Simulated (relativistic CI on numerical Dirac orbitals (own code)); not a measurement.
Pa XLVIII: q coefficients and field-shift factors

Computed by Dirac-Coulomb-Breit CI, separate exchange-only KLI orbitals for each configuration, derivatives by finite differences, unscaled Slater integrals, QED left out (own radial code, finite nucleus).

Configuration list (outside the closed core [Ar] 3d10): 4s2.4p6.4d8, 4s2.4p6.4d7.4f, 4s2.4p5.4d9, 4s2.4p4.4d10, 4s2.4p5.4d8.4f, 4s.4p6.4d9, 4s.4p6.4d8.4f, 4p6.4d10. Levels of other configurations are missing.

With x = (α/α₀)² − 1 an excitation energy changes as ω = ω₀ + qx; K = 2q/ω₀ is the relative enhancement. Terms are leading LS components, so labels can repeat. The field-shift factor is F = δν/δ⟨r²⟩ for the transition from the lowest level.

Lowest level 4s2.4p6.4d8 3F_4.

```tsv
Level	ω₀ (cm⁻¹)	q (cm⁻¹)	K	F (GHz/fm²)
4s2.4p6.4d8 1D_2	38050	178.2	0.00937	-0.915
4s2.4p6.4d8 1S_0	128320	7433	0.116	1.26
4s2.4p6.4d8 3F_3	408481	432800	2.12	29.2
4s2.4p6.4d8 3P_2	449872	434500	1.93	29.3
4s2.4p6.4d8 3P_1	469277	434800	1.85	30.3
4s2.4p6.4d8 1G_4	473545	429800	1.82	30.3
4s2.4p6.4d8 3F_2	849320	866900	2.04	57.7
4s2.4p6.4d8 3P_0	956380	864400	1.81	59.8
4s2.4p6.4d7.4f 3G°_4	2209652	17310	0.0157	78.8
4s2.4p6.4d7.4f 5G°_5	2222908	24080	0.0217	79.8
4s2.4p6.4d7.4f 3D°_3	2226876	58830	0.0528	77.8
4s2.4p6.4d7.4f 3P°_2	2237039	30370	0.0272	78.6
4s2.4p6.4d7.4f 3F°_2	2246621	33300	0.0296	77.4
```

At this charge energies of transitions that change n are usually good to better than 1 %, and those within a shell (Δn = 0) to a few per cent.
